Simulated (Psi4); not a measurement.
Input for Psi4:
```
memory 2 GB

molecule {
0 2
C    -0.52232145   -2.09738803    0.96441862
C    -0.14666433   -1.12413656   -0.06604546
C    -1.32210572   -0.18622938   -0.44675322
O    -1.77517719    0.47252312    0.70670541
C    -2.79112863    1.40255086    0.43591799
O     0.96170813   -0.35769041    0.40035508
C     1.71059068    0.26233077   -0.51341993
C     2.84092827    1.01170567    0.14031209
O     1.51100613    0.20492291   -1.69970732
H    -1.36364994   -2.73771105    0.79647499
H    -0.06655361   -2.04617740    1.93058277
H     0.14767620   -1.61668362   -1.01260935
H    -0.97165850    0.53707340   -1.19829361
H    -2.12525846   -0.79244401   -0.89299022
H    -2.44511278    2.18195308   -0.25479694
H    -3.05962417    1.85367368    1.38865917
H    -3.67179704    0.91390904    0.00018077
H     2.50312698    1.44899027    1.07474311
H     3.64379636    0.30975645    0.35700004
H     3.21296575    1.77661548   -0.53435686
}

set {
  basis sto-3g
  reference uks
}

energy('tpss')
print_variables()
```

**Question.** What <S^2> does TPSS/STO-3G run with Psi4 give?

**Answer.** 0.755

**Question.** Estimate the number of basis functions that TPSS/STO-3G returns for this input.

**Answer.** 56

**Question.** Estimate the dipole moment that TPSS/STO-3G returns for this input.

**Answer.** 0.93 D

**Question.** Estimate the nuclear repulsion energy that TPSS/STO-3G returns for this input.

**Answer.** 477.0677 Eh

**Question.** What total energy does TPSS/STO-3G give?

**Answer.** -455.0144 Eh

These values belong to the state on which the SCF converged, which isn't shown to be the lowest.
